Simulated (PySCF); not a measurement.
## How methods differ on the ionisation energy of Sg¹⁰¹⁺

Sg¹⁰¹⁺ [He] 2s2 2p1 (2P) → Sg¹⁰²⁺ [He] 2s2 (1S), as a difference of total energies. Computed with PySCF 2.14 in an even-tempered Gaussian basis (17 s from 100 bohr⁻², ratio 2.2; 14 p from 130 bohr⁻², ratio 2.2; 5 d from 480 bohr⁻², ratio 2.4; 5 f from 710 bohr⁻², ratio 2.4; 4 g from 1100 bohr⁻², ratio 2.4), with scalar relativity by spin-free X2C-1e. Correlated levels: nothing frozen; virtual orbitals above 40 to 60 times the deepest correlated orbital energy dropped. The calculations carry no spin-orbit coupling.

| method | ionisation energy (eV) |
| --- | --- |
| UHF | 39491.8 |
| LDA | 39473.7 |
| PBE | 39495.7 |
| PBE0 | 39495.0 |
| r2SCAN | 39501.9 |
| BP86 | 39500.2 |
| M06 | 39489.5 |
| MP2 (all electrons) | 39492.4 |
| SCS-MP2 (all electrons) | 39492.2 |

A first-order spin-orbit estimate (lowest level to lowest level, LS coupling) adds 4647.7 eV.

For this ion Breit and QED terms and the two-electron picture change, all absent here, outweigh the differences among the correlated methods.

First order in ζ underestimates the shift of j = l − 1/2 levels at high Z.

For comparison: 45700 ± 500 eV (theoretical estimate listed by NIST; NIST Atomic Spectra Database, ionization energies).
